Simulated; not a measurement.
Reactions of AlBrH$_{4}$Si (`[SiH3][AlH][Br]`).

Program: an electronic-structure code. Geometries: PBE0-D4/def2-TZVP. ΔE: electronic, gas phase. CCSD(T)/CBS adds triple-zeta CCSD(T) − MP2 to the extrapolated MP2 energy (def2 sets, frozen cores). This one scheme is used for every species. Functionals use def2-TZVPP. No spin–orbit coupling; open shells (•) take unrestricted orbitals. def2 core potentials past Kr. For Br, I outer-core shells are correlated without core-valence functions, which leaves a few kJ/mol of doubt a bond. Scalar relativity is left out up to krypton. Each species was taken in one conformer, which may not be the lowest. Close contacts that the SMILES don't draw, and that count in the energies: H···Al 2.01 Å in `[AlH2][S][AlH][SiH3]`.

| reaction | HF/CBS(def2) (kcal/mol) | ωB97M-V (kcal/mol) | B2PLYP (kcal/mol) | PBE0-D4 (kcal/mol) | CCSD(T)/CBS(def2) (kcal/mol) |
| --- | --- | --- | --- | --- | --- |
| `[SiH3][AlH][Br]` + `O[SiH3]` → `[SiH3][O][AlH][SiH3]` + HBr | 1.0 | 1.6 | 0.8 | 3.0 | 1.7 |
| `[SiH3][AlH][Br]` + `N#CCF` → `F[CH2][AlH][Br]` + `N#C[SiH3]` | -8.6 | -9.4 | -8.6 | -4.2 | -8.5 |
| `[SiH3][AlH][Br]` + `C[CH]([AlH2])BF` → `C[CH]([AlH2])[AlH][SiH3]` + `FBBr` | 30.6 | 26.6 | 26.7 | 26.0 | 26.1 |
| `[SiH3][AlH][Br]` + `[AlH2][SH]` → `[AlH2][S][AlH][SiH3]` + HBr | 18.5 | 8.9 | 11.9 | 7.2 | 9.2 |
| `[SiH3][AlH][Br]` + `[F][Al]([F])[O][SiH3]` → `[SiH3][O][AlH][Br]` + `[F][Al]([F])[SiH3]` | -2.7 | -4.6 | -4.2 | -3.9 | -3.7 |
| `[SiH3][AlH][Br]` → `[AlH][Br]`• + `[SiH3]`• | 49.8 | 72.2 | 67.6 | 68.6 | 72.6 |
| `[SiH3][AlH][Br]` + `CC(=O)O` → `CC(=O)O[SiH3]` + `[AlH2][Br]` | -21.8 | -18.1 | -17.7 | -12.5 | -17.2 |
| `[SiH3][AlH][Br]` + `CC=N` → `C/C=N\[SiH3]` + `[AlH2][Br]` | -8.6 | -6.4 | -6.0 | -2.4 | -4.8 |
| `[SiH3][AlH][Br]` + `CCB(O)S` → `[SiH3][AlH][SH]` + `CCB(O)Br` | 10.5 | 8.6 | 8.7 | 8.5 | 8.3 |
| `[SiH3][AlH][Br]` + `C[CH2][AlH][I]` → `C[CH2][AlH][AlH][SiH3]` + `BrI` | 93.1 | 90.8 | 89.4 | 86.0 | 89.2 |

Largest T1 diagnostic: 0.015, for `[SiH3]`•.

Wall-clock times of runs on species here (2 to 15 atoms): PBE0-D4/def2-TZVPP single point (28 runs), 0.5 to 8.5 s each; B97M-V/def2-TZVPP single point (23 runs), 1.4 to 20 s each; wB97M-V/def2-TZVPP single point (28 runs), 1.5 to 29 s each; PBE0-D4/def2-TZVP relaxation (28 runs), 2 s to 2.3 min each; CCSD(T)/def2-TZVPP single point (28 runs), 0.89 s to 23 min each; PBE0-D4/def2-TZVP vibrational analysis (23 runs), 3.5 s to 4.4 min each. They ran on 2 to 4 threads of various AMD EPYC, Arm Neoverse and Intel Xeon processors (where recorded). Some hosts were shared with other jobs. The program was a development build.
